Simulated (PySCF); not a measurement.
# Electron correlation in Ar²⁺ (argon, charge +2)

[Ne] 3s2 3p4, high-spin 3P determinant. Computed with PySCF 2.14 in x2c-QZVPPall with one added diffuse shell each of s, p, d, f type (10s7p5d3f1g, 86 functions), with the spin-free X2C one-electron Hamiltonian (Gaussian nucleus). Frozen: [Ne]; 6 electrons correlated.

| level | correlation energy (mhartree) |
| --- | --- |
| CCSD | -168.84 |
| (T) | -5.00 |
| CCSD(T) | -173.84 |

Diagnostics: T1 = 0.0082, D1 = 0.0259, largest double amplitude 0.043.

Problem. Is a single reference adequate?

Solution. Yes: T1 lies below 0.03 and no double amplitude reaches 0.07.
